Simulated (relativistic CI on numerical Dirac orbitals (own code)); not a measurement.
**Electric-dipole transitions in Bh⁶⁰⁺**

Calculated at this level of theory: Dirac-Coulomb-Breit CI, separate exchange-only KLI orbitals for each configuration, a model potential for QED, unscaled Slater integrals (own radial code, finite nucleus).

Configurations in the expansion (outside the closed core [Ar] 3d10): 4s2 4p6 4d10 4f, 4s2 4p6 4d9 4f2, 4s2 4p5 4d10 4f2, 4s2 4p6 4d10 5s, 4s2 4p4 4d10 4f3, 4s2 4p6 4d10 5p, 4s 4p6 4d10 4f2, 4s2 4p6 4d9 4f 5s, 4s2 4p6 4d8 4f2 5s, 4s2 4p6 4d10 5d, 4s2 4p6 4d9 5s2, 4s2 4p6 4d9 4f 5p, 4s2 4p6 4d10 5f, 4p6 4d10 4f3, 4s2 4p6 4d9 5s 5p, 4s2 4p6 4d10 5g. Levels of other configurations are missing.

| λ vac (Å) | Lower | Upper | A (s⁻¹) | log gf | S velocity/length |
| --- | --- | --- | --- | --- | --- |
| 22.741 | 4s2 4p6 4d10 4f 2F°_5/2 [1] | 4s2 4p6 4d9 4f2 2F_5/2 [93] | 1.52e+13 | 0.85 | 0.74 |
| 22.864 | 4s2 4p6 4d10 4f 2F°_7/2 [2] | 4s2 4p6 4d9 4f2 2D_5/2 [108] | 1.34e+13 | 0.80 | 0.72 |
| 22.890 | 4s2 4p6 4d10 4f 2F°_5/2 [1] | 4s2 4p6 4d9 4f2 2D_3/2 [89] | 1.27e+13 | 0.60 | 0.72 |
| 22.963 | 4s2 4p6 4d10 4f 2F°_7/2 [2] | 4s2 4p6 4d9 4f2 2F_7/2 [106] | 1.40e+13 | 0.95 | 0.74 |
| 23.297 | 4s2 4p6 4d10 4f 2F°_7/2 [2] | 4s2 4p6 4d9 4f2 2G_9/2 [103] | 9.45e+12 | 0.89 | 0.74 |
| 23.896 | 4s2 4p6 4d10 4f 2F°_5/2 [1] | 4s2 4p6 4d9 4f2 2G_7/2 [75] | 5.05e+12 | 0.54 | 0.73 |
| 24.079 | 4s2 4p6 4d10 4f 2F°_5/2 [1] | 4s2 4p6 4d9 4f2 2G_7/2 [71] | 1.36e+12 | -0.03 | 0.73 |
| 26.975 | 4s2 4p6 4d9 4f2 2L_17/2 [23] | 4s2 4p5 4d10 4f2 2K°_15/2 [129] | 3.11e+12 | 0.73 | 0.89 |
| 26.980 | 4s2 4p6 4d9 4f2 4H_9/2 [7] | 4s2 4p5 4d10 4f2 4H°_9/2 [115] | 1.03e+12 | 0.05 | 0.92 |
| 26.989 | 4s2 4p6 4d9 4f2 2K_15/2 [36] | 4s2 4p5 4d10 4f2 2I°_13/2 [140] | 2.18e+12 | 0.52 | 0.88 |
| 27.018 | 4s2 4p6 4d9 4f2 4I_13/2 [25] | 4s2 4p5 4d10 4f2 4H°_11/2 [128] | 2.35e+12 | 0.49 | 0.89 |
| 27.024 | 4s2 4p6 4d9 4f2 2K_13/2 [6] | 4s2 4p5 4d10 4f2 2I°_11/2 [113] | 3.20e+12 | 0.62 | 0.89 |
| 27.029 | 4s2 4p6 4d9 4f2 4G_7/2 [5] | 4s2 4p5 4d10 4f2 4G°_7/2 [112] | 1.33e+12 | 0.07 | 0.91 |
| 27.035 | 4s2 4p6 4d9 4f2 4K_17/2 [45] | 4s2 4p5 4d10 4f2 4I°_15/2 [144] | 3.09e+12 | 0.73 | 0.89 |
| 27.043 | 4s2 4p6 4d9 4f2 4K_15/2 [16] | 4s2 4p5 4d10 4f2 4I°_13/2 [123] | 3.13e+12 | 0.68 | 0.89 |
| 27.107 | 4s2 4p6 4d9 4f2 4I_11/2 [9] | 4s2 4p5 4d10 4f2 4H°_9/2 [115] | 2.33e+12 | 0.41 | 0.89 |
| 27.114 | 4s2 4p6 4d9 4f2 4H_13/2 [21] | 4s2 4p5 4d10 4f2 4G°_11/2 [125] | 2.88e+12 | 0.58 | 0.89 |
| 27.132 | 4s2 4p6 4d9 4f2 4F_5/2 [3] | 4s2 4p5 4d10 4f2 4G°_5/2 [111] | 1.35e+12 | -0.05 | 0.90 |
| 27.160 | 4s2 4p6 4d9 4f2 4F_3/2 [4] | 4s2 4p5 4d10 4f2 4G°_5/2 [111] | 1.52e+12 | 0.00 | 0.89 |
| 27.200 | 4s2 4p6 4d9 4f2 2D_5/2 [14] | 4s2 4p5 4d10 4f2 2P°_3/2 [120] | 3.68e+12 | 0.21 | 0.90 |
| 27.203 | 4s2 4p6 4d9 4f2 2H_9/2 [13] | 4s2 4p5 4d10 4f2 2G°_7/2 [119] | 2.90e+12 | 0.41 | 0.90 |
| 27.268 | 4s2 4p6 4d9 4f2 4G_7/2 [11] | 4s2 4p5 4d10 4f2 4F°_5/2 [116] | 2.02e+12 | 0.13 | 0.90 |
| 27.299 | 4s2 4p6 4d9 4f2 4H_11/2 [19] | 4s2 4p5 4d10 4f2 4G°_9/2 [122] | 1.93e+12 | 0.33 | 0.89 |
| 27.302 | 4s2 4p6 4d9 4f2 4H_9/2 [7] | 4s2 4p5 4d10 4f2 4G°_7/2 [112] | 1.73e+12 | 0.19 | 0.89 |
| 28.280 | 4s2 4p6 4d10 4f 2F°_5/2 [1] | 4s2 4p6 4d9 4f2 2G_7/2 [48] | 1.97e+12 | 0.28 | 0.70 |
| 28.322 | 4s2 4p6 4d10 4f 2F°_5/2 [1] | 4s2 4p6 4d9 4f2 2D_3/2 [47] | 1.75e+12 | -0.07 | 0.67 |
| 28.507 | 4s2 4p6 4d10 4f 2F°_7/2 [2] | 4s2 4p6 4d9 4f2 2D_5/2 [63] | 9.75e+11 | -0.15 | 0.68 |
| 28.696 | 4s2 4p6 4d10 4f 2F°_7/2 [2] | 4s2 4p6 4d9 4f2 4F_7/2 [62] | 1.60e+12 | 0.20 | 0.69 |
| 28.933 | 4s2 4p6 4d10 4f 2F°_5/2 [1] | 4s2 4p6 4d9 4f2 4G_5/2 [44] | 1.27e+12 | -0.02 | 0.69 |
| 29.032 | 4s2 4p6 4d10 4f 2F°_7/2 [2] | 4s2 4p6 4d9 4f2 2H_9/2 [61] | 9.89e+11 | 0.10 | 0.69 |

Terms are leading LS components. Brackets give the number of a level in order of energy, since labels repeat. The list gives strong lines, with weight on those to low levels, among the lowest 200 of 1911 levels, so that lines to higher ones, which can be the strongest, are missing. Levels whose partners in the same complex of configurations lie outside the list can be far off, and so can their lines. Rates are taken at the computed energies, electric ones in the length gauge. A velocity-to-length ratio far from 1 marks an uncertain rate.

At this charge energies of transitions that change n are usually good to better than 1 %, and those within a shell (Δn = 0) to a few per cent.

LS names give the leading component of a level, which can be under half, so a name can repeat, a term be missing and a line seem to break the LS rules.

Run time: the run behind this took 2.2 s (wall time) on one thread (processor not recorded).
